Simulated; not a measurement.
# A relaxation, step by step

C₃H₁₁B, closed shell, PBE0-D4/def2-TZVP. Settings:

```yaml
hamiltonian: {xc: pbe0, dispersion: d4}
relax: {f_tol: 0.005, max_steps: 200}
```

Start, a step off a saddle point along its unstable mode:

| atom | x (Å) | y (Å) | z (Å) |
| --- | --- | --- | --- |
| B1 | -0.4849 | 1.0582 | -0.2582 |
| C2 | 0.4454 | -0.0391 | 1.0038 |
| C3 | -0.0058 | -1.4769 | 1.1081 |
| H4 | -1.6108 | 0.7165 | 0.0215 |
| H5 | -0.0918 | 2.1458 | 0.0879 |
| H6 | 0.4364 | 0.1222 | -0.1142 |
| C7 | -0.0317 | 0.6366 | -1.7400 |
| H8 | 0.0515 | 0.5596 | 1.8410 |
| H9 | 1.5267 | 0.0842 | 1.0543 |
| H10 | 0.3159 | -2.0380 | 0.2311 |
| H11 | 0.4158 | -1.9567 | 1.9917 |
| H12 | -1.0945 | -1.5427 | 1.1653 |
| H13 | -0.6147 | 1.3296 | -2.3363 |
| H14 | -0.2874 | -0.3863 | -2.0596 |
| H15 | 1.0303 | 0.7869 | -1.9965 |

| step | energy less the last (meV) | largest force component (eV/Å) |
| --- | --- | --- |
| 1 | 810.9 | 1.721 |
| 3 | 365.1 | 0.841 |
| 5 | 130.9 | 1.028 |
| 7 | 24.5 | 0.476 |
| 9 | 21.3 | 0.386 |
| 11 | 9.3 | 0.033 |
| 13 | 7.7 | 0.080 |
| 15 | 5.9 | 0.025 |
| 17 (rejected trial) | 156.2 | 1.420 |
| 19 | 4.5 | 0.042 |
| 21 | 3.5 | 0.060 |
| 23 (rejected trial) | 3.9 | 0.142 |
| 25 (rejected trial) | 2.0 | 0.101 |
| 27 | 0.8 | 0.039 |
| 29 | 0.3 | 0.041 |
| 31 | 0.1 | 0.006 |
| 33 | 0.0 | 0.003 |
| 35 | 0.0 | 0.003 |
| 37 | 0.0 | 0.005 |
| 38 | 0.0 | 0.003 |

Step 33, positions (Å) and forces (eV/Å):

| atom | x | y | z | Fx | Fy | Fz |
| --- | --- | --- | --- | --- | --- | --- |
| B1 | -0.805 | 1.509 | -0.569 | 0.002 | -0.003 | 0.000 |
| C2 | 0.916 | -0.368 | 1.198 | 0.000 | 0.000 | 0.000 |
| C3 | 0.112 | -1.655 | 1.150 | -0.001 | -0.001 | 0.000 |
| H4 | -1.766 | 1.116 | 0.031 | 0.000 | 0.000 | -0.001 |
| H5 | -0.260 | 2.500 | -0.171 | -0.001 | 0.001 | 0.000 |
| H6 | 1.508 | -0.228 | 0.291 | 0.000 | 0.000 | 0.000 |
| C7 | -0.366 | 0.833 | -1.893 | -0.001 | 0.001 | 0.000 |
| H8 | 0.264 | 0.505 | 1.316 | 0.000 | 0.000 | 0.000 |
| H9 | 1.606 | -0.356 | 2.045 | 0.001 | 0.000 | 0.000 |
| H10 | 0.763 | -2.525 | 1.043 | 0.000 | 0.001 | 0.000 |
| H11 | -0.474 | -1.792 | 2.062 | 0.001 | 0.001 | -0.001 |
| H12 | -0.585 | -1.658 | 0.309 | 0.000 | 0.000 | 0.000 |
| H13 | -0.973 | 1.346 | -2.660 | 0.000 | 0.000 | 0.000 |
| H14 | -0.616 | -0.226 | -1.977 | 0.000 | 0.000 | 0.001 |
| H15 | 0.676 | 0.998 | -2.175 | 0.000 | 0.000 | 0.000 |

Last step (38):

```xyz
15
angstrom
B -0.8163 1.4957 -0.5667
C 0.9271 -0.3732 1.1902
C 0.1011 -1.6458 1.1579
H -1.7689 1.0755 0.0282
H -0.2965 2.4972 -0.1616
H 1.5117 -0.2484 0.2761
C -0.3571 0.8400 -1.8944
H 0.2919 0.5124 1.3098
H 1.6266 -0.3676 2.0297
H 0.7364 -2.5284 1.0514
H -0.4800 -1.7661 2.0751
H -0.6029 -1.6433 0.3226
H -0.9698 1.3466 -2.6607
H -0.5853 -0.2235 -1.9883
H 0.6821 1.0289 -2.1695
```

The run took about 91 s on 4 CPU threads of an Arm Neoverse V1 (shared host).
